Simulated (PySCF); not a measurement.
C2H14GeN2Si2

C2H14GeN2Si2 is a molecule, neutral, singlet. The structure, one conformer, was relaxed in the gas phase by PBE0-D3(BJ)/def2-SVP. No frequency run checks that it is a minimum.

SMILES: [CH3][Ge]([CH3])([NH][SiH3])[NH][SiH3]

```csv
atom,x (Å),y (Å),z (Å)
Ge1,0.011,-0.338,-0.666
C2,-0.377,-1.707,-1.991
N3,-1.120,-0.467,0.785
Si4,-2.123,0.754,1.499
N5,1.718,-0.648,-0.042
Si6,2.373,0.011,1.421
C7,-0.168,1.471,-1.348
H8,-1.393,-1.562,-2.387
H9,-0.318,-2.711,-1.545
H10,0.334,-1.652,-2.829
H11,-1.007,-1.319,1.326
H12,-3.040,0.099,2.482
H13,-1.369,1.829,2.226
H14,-2.940,1.442,0.450
H15,2.231,-1.391,-0.504
H16,2.183,-0.851,2.636
H17,3.846,0.236,1.279
H18,1.693,1.315,1.685
H19,0.512,1.618,-2.200
H20,-1.198,1.671,-1.678
H21,0.098,2.199,-0.567
```

Shieldings: GIAO PBE0/pcSseg-1. Shifts are against computed references at the same level: C TMS (σ 184.4 ppm), H TMS (σ 31.27 ppm), Si TMS (σ 352.0 ppm). Core levels by delta-SCF with SCAN, pcX-2 on the ionised atom and pcseg-1 elsewhere, spin-free X2C (2p3/2 is the spin-free 2p value less a third of a first-order spin-orbit splitting); from the vacuum level, for chosen atoms.

(1) Give the shieldings and core levels atom by atom.

(2) By CAM-B3LYP/def2-SVPD (TDDFT singlets, Tamm-Dancoff triplets, ionisation by delta-SCF), where does absorption start, and what does vertical ionisation take?

Answers

(1) 
```
      atoms          bonded to  σ (ppm)  δ (ppm)  core level (eV)
        Ge1          2 C + 2 N   1258.1        -                -
         C2         1 Ge + 3 H    182.9      1.5        1s 290.18
         N3  1 Ge + 1 Si + 1 H    249.0        -        1s 403.57
        Si4          1 N + 3 H    408.1    -56.1     2p3/2 106.65
         N5  1 Ge + 1 Si + 1 H    247.8        -        1s 403.57
        Si6          1 N + 3 H    408.7    -56.7                -
         C7         1 Ge + 3 H    186.5     -2.1        1s 290.09
  H8 H9 H10                1 C    31.03     0.24                -
        H11                1 N    31.76    -0.49                -
H12 H13 H14               1 Si    26.53     4.74                -
        H15                1 N    31.82    -0.55                -
H16 H17 H18               1 Si    26.57     4.70                -
H19 H20 H21                1 C    30.81     0.46                -
```

Values are those of this one static structure, with the three H of a rotating XH3 group averaged; atoms that internal rotation interchanges would show their mean in an NMR spectrum.

(2) The lowest singlet lies at 6.06 eV (f 0.025), the strongest of the first 6 at 7.30 eV (f 0.033), the lowest triplet at 5.75 eV; vertical ionisation takes 8.81 eV.

Shieldings and excitations lack spin-orbit coupling, which matters at and next to atoms heavier than Zn.

Run times: 3 timed runs behind this (inputs of 21 atoms) took 77 s to 7.4 min of wall time each, on one thread of Arm Neoverse N1. For example: PBE0/pcSseg-1 NMR shielding, 77 s; TDDFT CAM-B3LYP/def2-SVPD, 7.4 min. Each time covers all that its run computed. The hosts were shared with other jobs.
